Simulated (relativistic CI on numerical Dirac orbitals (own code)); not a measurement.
## Calculated levels, Th XLI

Computed by Dirac-Coulomb-Breit CI, orbitals from a KLI potential per configuration, model QED (radiative potential, 1s self-energy scaled to tabulated hydrogen-like ionisation energies), unscaled Slater integrals (own radial code, finite nucleus).

CI space (outside the closed core [Ar] 3d10): 4s2 4p6 4d10 4f4, 4s2 4p6 4d9 4f5, 4s2 4p6 4d10 4f3 5s, 4s2 4p5 4d10 4f5, 4s2 4p6 4d10 4f3 5p, 4s2 4p6 4d10 4f2 5s2, 4s2 4p6 4d10 4f2 5s 5p, 4s 4p6 4d10 4f5, 4s2 4p6 4d10 4f3 5d, 4s2 4p6 4d9 4f4 5s, 4s2 4p6 4d10 4f2 5p2, 4s2 4p6 4d10 4f2 5s 5d, 4s2 4p6 4d9 4f3 5s2, 4s2 4p6 4d10 4f3 5f, 4s2 4p6 4d10 4f2 5p 5d, 4s2 4p6 4d10 4f3 5g, 4p6 4d10 4f6, 4s2 4p6 4d10 4f3 6s, 4s2 4p6 4d10 4f3 6p, 4s2 4p6 4d10 4f3 6d. Levels of other configurations are missing.

| No. | Configuration | Term | J | E (cm⁻¹) | % | Lifetime (s) | jj configuration (%) |
| --- | --- | --- | --- | --- | --- | --- | --- |
| 41 | 4s2 4p6 4d10 4f4 | 3M | 10 | 267986 | 59 | 2.01e-03 | 4f5/2^2 4f7/2^2 (90) |
| 42 | 4s2 4p6 4d10 4f4 | 3H | 4 | 272607 | 33 | 4.12e-05 | 4f5/2^2 4f7/2^2 (59) |
| 43 | 4s2 4p6 4d10 4f4 | 3H | 4 | 278512 | 41 | 6.22e-05 | 4f5/2^2 4f7/2^2 (88) |
| 44 | 4s2 4p6 4d10 4f4 | 3K | 6 | 279889 | 41 | 8.09e-05 | 4f5/2^2 4f7/2^2 (77) |
| 45 | 4s2 4p6 4d10 4f4 | 3K | 7 | 280819 | 58 | 2.12e-05 | 4f5/2 4f7/2^3 (88) |
| 46 | 4s2 4p6 4d10 4f4 | 3H | 5 | 288720 | 57 | 1.09e-04 | 4f5/2^2 4f7/2^2 (88) |
| 47 | 4s2 4p6 4d10 4f4 | 5I | 8 | 290936 | 39 | 2.96e-05 | 4f5/2 4f7/2^3 (77) |
| 48 | 4s2 4p6 4d10 4f4 | 3G | 4 | 291379 | 53 | 4.80e-05 | 4f5/2^2 4f7/2^2 (73) |
| 49 | 4s2 4p6 4d10 4f4 | 3F | 3 | 291708 | 39 | 8.40e-05 | 4f5/2^2 4f7/2^2 (77) |
| 50 | 4s2 4p6 4d10 4f4 | 3I | 5 | 292401 | 45 | 6.14e-05 | 4f5/2^2 4f7/2^2 (47) |
| 51 | 4s2 4p6 4d10 4f4 | 3F | 2 | 302897 | 41 | 4.47e-05 | 4f5/2^2 4f7/2^2 (74) |
| 52 | 4s2 4p6 4d10 4f4 | 5D | 3 | 304945 | 31 | 5.60e-05 | 4f5/2^2 4f7/2^2 (67) |
| 53 | 4s2 4p6 4d10 4f4 | 1L | 8 | 310556 | 53 | 2.03e-04 | 4f5/2^2 4f7/2^2 (95) |
| 54 | 4s2 4p6 4d10 4f4 | 5D | 0 | 312721 | 50 | 2.08e-05 | 4f5/2^2 4f7/2^2 (86) |
| 55 | 4s2 4p6 4d10 4f4 | 3K | 7 | 317335 | 64 | 1.12e-04 | 4f5/2^2 4f7/2^2 (96) |
| 56 | 4s2 4p6 4d10 4f4 | 3L | 9 | 324809 | 70 | 5.07e-05 | 4f5/2 4f7/2^3 (99) |
| 57 | 4s2 4p6 4d10 4f4 | 3F | 3 | 325414 | 49 | 3.36e-05 | 4f5/2 4f7/2^3 (66) |
| 58 | 4s2 4p6 4d10 4f4 | 3D | 1 | 325580 | 54 | 2.29e-05 | 4f5/2 4f7/2^3 (95) |
| 59 | 4s2 4p6 4d10 4f4 | 3G | 4 | 326093 | 52 | 2.66e-05 | 4f5/2 4f7/2^3 (63) |
| 60 | 4s2 4p6 4d10 4f4 | 3H | 6 | 326828 | 47 | 6.14e-05 | 4f5/2 4f7/2^3 (55) |
| 61 | 4s2 4p6 4d10 4f4 | 3P | 2 | 327099 | 37 | 2.94e-05 | 4f5/2 4f7/2^3 (85) |
| 62 | 4s2 4p6 4d10 4f4 | 3H | 5 | 329696 | 47 | 4.80e-05 | 4f5/2^2 4f7/2^2 (59) |
| 63 | 4s2 4p6 4d10 4f4 | 1G | 4 | 335277 | 27 | 5.32e-05 | 4f5/2^2 4f7/2^2 (57) |
| 64 | 4s2 4p6 4d10 4f4 | 3I | 5 | 335783 | 31 | 2.47e-05 | 4f5/2 4f7/2^3 (76) |
| 65 | 4s2 4p6 4d10 4f4 | 3H | 6 | 340888 | 36 | 5.96e-05 | 4f5/2^2 4f7/2^2 (52) |
| 66 | 4s2 4p6 4d10 4f4 | 3F | 3 | 340899 | 45 | 3.60e-05 | 4f5/2^2 4f7/2^2 (48) |
| 67 | 4s2 4p6 4d10 4f4 | 3P | 2 | 349545 | 28 | 5.88e-05 | 4f5/2^2 4f7/2^2 (58) |
| 68 | 4s2 4p6 4d10 4f4 | 1K | 7 | 352959 | 47 | 4.30e-05 | 4f5/2 4f7/2^3 (95) |
| 69 | 4s2 4p6 4d10 4f4 | 3P | 1 | 354873 | 56 | 3.15e-05 | 4f5/2^2 4f7/2^2 (76) |
| 70 | 4s2 4p6 4d10 4f4 | 1N | 10 | 361124 | 59 | 4.81e-05 | 4f5/2 4f7/2^3 (90) |

Energies count from the lowest computed level; lifetimes are radiative, by E1, M1, E2, M2 decay to levels of this space only. Filled j subshells are mostly left out of the jj labels.

The mean weight of the leading LS term, summed over parents, in these 30 levels is 46 %, and that of the leading jj configuration (from the same eigenvectors) 75 %, so jj coupling describes them better and the LS labels are nominal.

At this charge energies of transitions that change n are usually good to better than 1 %, and those within a shell (Δn = 0) to a few per cent. Terms inside the open d or f shell come out 10 to 20 % too wide with unscaled integrals.

LS names give the leading component of a level, which can be under half, so a name can repeat, a term be missing and a line seem to break the LS rules.

Timing: the calculation behind this took 23 s of wall time on one thread (processor not recorded).
